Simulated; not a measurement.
Relaxation of SbH2Cl (start shape: T-shaped, trans H/H). Method: PBE/def2-TZVP with def2 ECPs, restricted as run.

Input:
```yaml
crystal:
  periodic: [false, false, false]
  atoms:
    - { symbol: Sb, position_ang: [-0.6136, 0.0, 0.0] }
    - { symbol: H, position_ang: [-0.6136, 0.0, 1.7314] }
    - { symbol: H, position_ang: [-0.6136, 0.0, -1.7314] }
    - { symbol: Cl, position_ang: [1.8409, 0.0, 0.0] }
basis:
  gaussian: { orbitals: def2-TZVP }
hamiltonian:
  xc: pbe
magnetization:
  spin_polarized: false
relax:
  f_tol: 0.004
  max_steps: 150
  escape_saddle: false
```

Output:

```
[...]
integrals: 0.03 GiB planned
727 factors; their error is unknown
mean field: 0.22 GiB planned
mean field evaluation 1: about -19081.8965 eV, gradient 2.3e1 eV
mean field evaluation 2: about -19079.3751 eV, gradient 4.1e1 eV
mean field evaluation 4: about -19084.8387 eV, gradient 8.8e0 eV
mean field evaluation 8: about -19082.3523 eV, gradient 2.0e1 eV
mean field evaluation 16: about -19085.0884 eV, gradient 1.9e-3 eV
mean field evaluation 32: about -19085.0884 eV, gradient 3.1e-6 eV
mean field evaluation 64: about -19084.1025 eV, gradient 2.4e0 eV
mean field -19085.08836824 eV, -701.3640611954 hartree, gradient 5.3e-7 eV, S^2 0.000000; 4 other end points of the search recorded, 0 dependent functions left out
the calculation of the forces begins
reference -19085.08840530 eV, -701.3640625573 hartree; 21, 21 occupied and 78, 78 virtual orbitals, 727 factors
relax step   1: F+E_penalty+E_count = -19085.08836824 eV  Δ(F+E_penalty+E_count) = +0.000e0 eV  max|allowed force component| = 2.335e0 eV/Å  Δτ_max = 0.0000 Å  (214 SCF iters, accepted)
these checks for a lower state are left out or cut short: starts, cluster_reference, orbital_swaps, neighbouring_geometries, increment
integrals: 0.03 GiB planned
727 factors; their error is unknown
mean field: 0.22 GiB planned
mean field -19085.66880424 eV, -701.3853918249 hartree, gradient 2.1e-5 eV, S^2 0.000000; 0 other end points of the search recorded, 0 dependent functions left out
the calculation of the forces begins
reference -19085.66884137 eV, -701.3853931894 hartree; 21, 21 occupied and 78, 78 virtual orbitals, 727 factors
relax step   2: F+E_penalty+E_count = -19085.66880424 eV  Δ(F+E_penalty+E_count) = -5.804e-1 eV  max|allowed force component| = 4.924e-1 eV/Å  Δτ_max = 0.1945 Å  (31 SCF iters, accepted)
these checks for a lower state are left out or cut short: starts, cluster_reference, orbital_swaps, neighbouring_geometries, increment
integrals: 0.03 GiB planned
727 factors; their error is unknown
mean field: 0.22 GiB planned
mean field evaluation 96: about -19085.8831 eV, gradient 4.8e-6 eV
mean field -19085.88306357 eV, -701.3932657102 hartree, gradient 4.8e-6 eV, S^2 0.000000; 0 other end points of the search recorded, 0 dependent functions left out
the calculation of the forces begins
reference -19085.88310160 eV, -701.3932671075 hartree; 21, 21 occupied and 78, 78 virtual orbitals, 727 factors
relax step   3: F+E_penalty+E_count = -19085.88306357 eV  Δ(F+E_penalty+E_count) = -2.143e-1 eV  max|allowed force component| = 3.873e-1 eV/Å  Δτ_max = 0.1908 Å  (33 SCF iters, accepted)
these checks for a lower state are left out or cut short: starts, cluster_reference, orbital_swaps, neighbouring_geometries, increment
integrals: 0.03 GiB planned
727 factors; their error is unknown
mean field: 0.22 GiB planned
mean field -19085.89807557 eV, -701.3938173908 hartree, gradient 6.0e-6 eV, S^2 0.000000; 0 other end points of the search recorded, 0 dependent functions left out
the calculation of the forces begins
reference -19085.89811358 eV, -701.3938187877 hartree; 21, 21 occupied and 78, 78 virtual orbitals, 727 factors
relax step   4: F+E_penalty+E_count = -19085.89807557 eV  Δ(F+E_penalty+E_count) = -1.501e-2 eV  max|allowed force component| = 1.579e-1 eV/Å  Δτ_max = 0.0575 Å  (32 SCF iters, accepted)
these checks for a lower state are left out or cut short: starts, cluster_reference, orbital_swaps, neighbouring_geometries, increment
integrals: 0.03 GiB planned
727 factors; their error is unknown
mean field: 0.22 GiB planned
mean field -19085.89978733 eV, -701.3938802969 hartree, gradient 6.0e-6 eV, S^2 0.000000; 0 other end points of the search recorded, 0 dependent functions left out
the calculation of the forces begins
reference -19085.89982531 eV, -701.3938816925 hartree; 21, 21 occupied and 78, 78 virtual orbitals, 727 factors
relax step   5: F+E_penalty+E_count = -19085.89978733 eV  Δ(F+E_penalty+E_count) = -1.712e-3 eV  max|allowed force component| = 3.346e-2 eV/Å  Δτ_max = 0.0104 Å  (33 SCF iters, accepted)
these checks for a lower state are left out or cut short: starts, cluster_reference, orbital_swaps, neighbouring_geometries, increment
integrals: 0.03 GiB planned
727 factors; their error is unknown
mean field: 0.22 GiB planned
mean field -19085.89984130 eV, -701.3938822802 hartree, gradient 5.9e-6 eV, S^2 0.000000; 0 other end points of the search recorded, 0 dependent functions left out
the calculation of the forces begins
reference -19085.89987928 eV, -701.3938836761 hartree; 21, 21 occupied and 78, 78 virtual orbitals, 727 factors
relax step   6: F+E_penalty+E_count = -19085.89984130 eV  Δ(F+E_penalty+E_count) = -5.397e-5 eV  max|allowed force component| = 2.436e-3 eV/Å  Δτ_max = 0.0027 Å  (34 SCF iters, accepted)
integrals: 0.03 GiB planned
727 factors; their error is unknown
mean field: 0.22 GiB planned
mean field evaluation 128: about -19085.9015 eV, gradient 1.3e0 eV
mean field -19085.89984130 eV, -701.3938822802 hartree, gradient 8.1e-6 eV, S^2 0.000000; 4 other end points of the search recorded, 0 dependent functions left out
the calculation of the forces begins
reference -19085.89987928 eV, -701.3938836761 hartree; 21, 21 occupied and 78, 78 virtual orbitals, 727 factors
Total energy: -19085.89987928 eV, -701.3938836761 hartree
Atom 0 at    -0.240344    -0.000000     0.000000 Å, force     0.000797     0.000000    -0.000000 eV/Å
Atom 1 at    -0.922730     0.000000     1.508315 Å, force     0.000819    -0.000000     0.000205 eV/Å
Atom 2 at    -0.922730     0.000000    -1.508315 Å, force     0.000819    -0.000000    -0.000205 eV/Å
Atom 3 at     2.085904    -0.000000    -0.000000 Å, force    -0.002435    -0.000000    -0.000000 eV/Å
Dipole moment:    -0.366539     0.000000    -0.000000 e Å
```

Vibrations at the relaxed geometry, end of the output:

```
integrals: 0.03 GiB planned
727 factors; their error is unknown
mean field: 0.22 GiB planned
mean field -19085.89983015 eV, -701.3938818704 hartree, gradient 1.3e-6 eV, S^2 0.000000; 0 other end points of the search recorded, 0 dependent functions left out
the calculation of the forces begins
reference -19085.89986812 eV, -701.3938832660 hartree; 21, 21 occupied and 78, 78 virtual orbitals, 727 factors
WARN: phonons: modes at or below zero, which the zero-point energy, F, S and C_V leave out: 1, the lowest at -1348.85 cm⁻¹ …
Total energy: -19085.89987928 eV, -701.3938836761 hartree
Atom 0 at    -0.240344     0.000000     0.000000 Å, force     0.000799     0.000000    -0.000000 eV/Å
Atom 1 at    -0.922730     0.000000     1.508315 Å, force     0.000819    -0.000000     0.000204 eV/Å
Atom 2 at    -0.922730     0.000000    -1.508315 Å, force     0.000819    -0.000000    -0.000204 eV/Å
Atom 3 at     2.085904     0.000000     0.000000 Å, force    -0.002437    -0.000000    -0.000000 eV/Å
Dipole moment:    -0.366539     0.000000    -0.000000 e Å
Vibrations: -1348.85 376.27 431.58 645.02 2076.10 2145.23 cm⁻¹, zero-point energy 0.351756 eV
```

Outcome: the intended bonds are there, in a shape that is trigonal planar; first-order saddle, 1349i cm⁻¹. The symmetry of the start probably held the run here. Following the imaginary mode down leads 61.6 kcal/mol lower, to a minimum (same bonds, pyramidal, angles summing to 278°; Cs). Bonds are judged by distance (1.2 times the sum of covalent radii, 1.32 for bridging hydrogen, 1.5 where pieces are held stiffly; atoms across a flat four-ring of two O, N, S or halogen bridges, and doubly bridged s-block atoms, are not joined).
